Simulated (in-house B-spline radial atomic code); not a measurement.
The outermost shell (largest non-relativistic mean radius) with and without relativity; Dirac values are averaged over j. Computed with an all-electron radial atomic-structure program (B-spline basis): non-relativistic Hartree-Fock and Dirac-Hartree-Fock, averages of the configuration (point nuclei without relativity, finite nuclei with it).

For ions that NIST doesn't list, the configuration is carried over from the isoelectronic series.

| ion | configuration | outermost shell | radius non-relativistic (bohr) | radius Dirac (bohr) | radius change (%) | level non-relativistic (eV) | level Dirac (eV) | spin-orbit splitting (eV) |
| --- | --- | --- | --- | --- | --- | --- | --- | --- |
| Cl+ | [Ne] 3s2 3p4 | 3p | 1.7126 | 1.7118 | -0.046966 | -25.157 | -25.144 | 0.15055 |
| Cu+ | [Ar] 3d10 | 3d | 0.97763 | 0.98284 | 0.53254 | -22.045 | -21.846 | 0.36019 |
| As+ | [Ar] 3d10 4s2 4p2 | 4p | 2.339 | 2.3308 | -0.35189 | -17.684 | -17.682 | 0.32186 |
| Rb+ | [Ar] 3d10 4s2 4p6 | 4p | 1.7272 | 1.719 | -0.47507 | -27.445 | -27.475 | 0.98312 |
| In+ | [Kr] 4d10 5s2 | 5s | 2.6868 | 2.5828 | -3.8711 | -16.519 | -17.3 | - |
| Te+ | [Kr] 4d10 5s2 5p3 | 5p | 2.5259 | 2.5 | -1.0252 | -17.558 | -17.61 | 0.95239 |
| Ho+ | [Xe] 4f11 6s1 | 6s | 4.1422 | 3.8941 | -5.9911 | -10.269 | -10.934 | - |
| Au+ | [Xe] 4f14 5d10 | 5d | 1.5251 | 1.553 | 1.8276 | -21.788 | -20.849 | 1.7613 |
| Rf+ | [Rn] 5f14 6d1 7s2 | 7s | 3.8024 | 3.1536 | -17.063 | -11.582 | -14.349 | - |
| Ts+ | [Rn] 5f14 6d10 7s2 7p4 | 7p | 2.8333 | 2.6422 | -6.7472 | -16.729 | -18.282 | 10.233 |

Time and hardware: 20 timed runs behind this needed 0.05 to 3.6 s of wall time each (median 0.58 s), on one thread (processor not recorded).
